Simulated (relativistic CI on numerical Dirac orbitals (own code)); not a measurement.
## One change at a time: Ds74+

Base calculation: Dirac-Coulomb-Breit CI, separate exchange-only KLI orbitals for each configuration, a model potential for QED, unscaled Slater integrals.

CI space (outside the closed core [Ar] 3d10): 4s²4p⁶, 4s²4p⁵4d, 4s²4p⁵4f, 4s4p⁶4d, 4s4p⁶4f, 4s²4p⁵5s, 4p⁶4d4f, 4s²4p⁵5p, 4s²4p⁵5d, 4s4p⁶5s, 4s²4p⁵5f, 4s²4p⁵5g, 4s4p⁶5p, 4s²4p⁵6s, 4p⁶4f5s, 4s4p⁶5d, 4s²4p⁵6p, 4s4p⁶5f, 4s4p⁶5g, 4s²4p⁵6d, 4s²4p⁵6f, 4p⁶4d², 4p⁵4d³, 4p⁵4d²4f, 4p⁵4d²5s, 4p⁵4d²5p, 4p⁶4f², 4p⁵4d4f², 4p⁵4f³, 4p⁵4f²5s, 4p⁵4f²5p, 4p⁶4d5s, 4p⁵4d4f5s, 4p⁵4d5s², 4p⁵4d5s5p. Double excitations out of closed p, d and f shells are left out; levels of such configurations are missing from the list, as are those of other unlisted configurations, and high levels can miss mixing partners. These lack a partner that the ground configuration has and come out too high: 4s²4p⁵5d, 4s²4p⁵5f, 4s²4p⁵5g, 4s²4p⁵6s, 4s²4p⁵6p.

Variants: (1) valence Slater integrals scaled by 0.9; (2) configuration mixing switched off. Shifts of the energy above 4s²4p⁶ ¹S0, in eV, for the lowest level and the first level of each name with at least 55 % of one term (blank where a level changes its place among those of its configuration and J or its character, or is not in the variant):

| Level | Base | Δ(1) | Δ(2) |
| --- | --- | --- | --- |
| 4s²4p⁶ ¹S0 | 0.00 | 0.00 | 0.00 |
| 4s²4p⁵4d ³P°0 | 284.03 | +1.70 | -0.59 |
| 4s²4p⁵4d ³P°1 | 295.11 | +0.72 | -0.58 |
| 4s²4p⁵4d ³F°4 | 441.73 | +0.84 | -0.27 |
| 4s²4p⁵4d ³D°3 | 455.49 | -0.54 | -0.57 |
| 4s²4p⁵4d ¹P°1 | 486.65 | -3.64 | -0.55 |
| 4s²4p⁵4f ³D1 | 781.70 | +1.33 | +0.43 |
| 4s²4p⁵4f ³G5 | 834.97 | +0.54 | -0.49 |
| 4s²4p⁵4f ³F4 | 847.09 | -0.65 | -0.58 |
| 4s²4p⁵4f ¹D2 | 847.56 | -0.77 | -0.33 |
| 4s²4p⁵4d ³F°2 | 1127.61 | +0.86 | -0.06 |
| 4s4p⁶4d ³D1 | 1364.71 | +0.38 | -1.35 |
| 4s4p⁶4d ³D2 | 1371.26 | -0.16 | -0.36 |
| 4s4p⁶4d ³D3 | 1513.41 | +0.87 | +1.44 |
| 4s4p⁶4d ¹D2 | 1527.99 | -0.74 | +0.07 |
| 4s²4p⁵4f ³G3 | 1623.54 | +0.40 | -0.54 |
| 4s4p⁶4f ³F°2 | 1859.47 | +0.27 | -0.53 |
| 4s4p⁶4f ³F°3 | 1863.16 | -0.05 | -0.32 |
| 4s²4p⁵5s ³P°2 | 1866.46 | +0.15 | -0.38 |
| 4s²4p⁵5s ¹P°1 | 1870.51 | -0.27 | -0.40 |
| 4s4p⁶4f ³F°4 | 1907.34 | +0.32 | -0.30 |
| 4s4p⁶4f ¹F°3 | 1914.50 | -0.42 | -0.30 |

At this charge energies of transitions that change n are usually good to better than 1 %, and those within a shell (Δn = 0) to a few per cent.

Ionisation energy from the two ground configurations alone: base 5991.41 eV. The NIST ASD value (theoretical) is 5990 eV.

LS names give the leading component of a level, which can be under half, so a name can repeat, a term be missing and a line seem to break the LS rules.

Timing: 3 timed runs behind this needed 6.3 to 6.7 s of wall time each, on one thread of Intel Xeon Platinum 8259CL (Skylake/Cascade Lake). The hosts were shared with other jobs.
